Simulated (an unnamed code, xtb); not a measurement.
One start relaxed at several levels (xtb for GFN2-xTB, else the unnamed code in def2-TZVP with def2 ECPs; the unnamed code runs unrestricted): SbF4 (intended: SMILES [F][Sb]([F])([F])[F]), every atom displaced at random, sigma 0.10 A.

```xyz
5

Sb     0.5310     0.1608    -0.1211
F     -0.5541     1.0026    -1.5889
F     -0.8564     1.4360     1.2798
F     -0.8464    -1.0563     0.2079
F      1.7259    -1.5432     0.2222
```
Charge 0, spin multiplicity 2.

Bonds are judged by distance (1.2 times the sum of covalent radii, 1.32 for bridging hydrogen, 1.5 where pieces are held stiffly; atoms across a flat four-ring of two O, N, S or halogen bridges, and doubly bridged s-block atoms, are not joined).

The multiplicity alone is fixed; the levels may sit in different spatial states.

| level | first stationary point | lowering from it (kcal/mol) | final structure | point group | F–Sb bonds (Å) | lowest mode (cm⁻¹) | rough cost (core-s, shared machine) |
|---|---|---|---|---|---|---|---|
| GFN2-xTB | minimum | 0.0 | same bonds | C2v | 1.918 to 2.110 | 74 | - |
| PBE | minimum | 0.0 | same bonds | C2v | 1.898 to 1.965 | 80 | 200 |
| PBE0 | minimum | 0.0 | same bonds | C2v | 1.862 to 1.924 | 101 | 400 |

Spin–orbit coupling is left out, which matters for heavy atoms.
GFN2-xTB: This xTB method has no spin polarisation; the multiplicity only sets the occupations.
PBE: At the end point <S²> = 0.75.
PBE0: At the end point <S²> = 0.76.
